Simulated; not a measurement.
Values are calculated unless marked as measured or tabulated.
Exchange energies: the exact (Fock) value of the Kohn-Sham orbitals and density-functional approximations, in hartree. Species: Ra+ [Rn] 7s1; Tl3+ [Xe] 4f14 5d10. Code: a radial shooting solver on a logarithmic mesh with Libxc functionals. Model: non-relativistic Kohn-Sham, exchange-only LDA, spin-polarised, spherical densities, point nucleus. Every spin shell is full or empty, so the densities are truly spherical. Functionals are evaluated on that one density, not self-consistently.

| functional | Ra+ | Tl3+ |
|---|---|---|
| exact | -401.045 | -351.314 |
| LDA | -386.28 | -338.00 |
| B88 | -401.14 | -351.51 |
| PBE | -399.54 | -350.08 |
| revPBE | -399.85 | -350.38 |
| PW86 | -399.21 | -349.88 |
| WC | -398.51 | -349.10 |
| AM05 | -386.99 | -338.70 |
| EV93 | -398.71 | -349.49 |
| APBE | -401.81 | -352.13 |
| r2SCAN | -400.10 | -350.67 |
| TASK | -393.87 | -344.99 |
| MVS | -401.14 | -351.59 |

Of two timed runs behind this, the shorter needed 0.39 s of wall time and the longer 0.47 s, on one thread (processor not recorded).
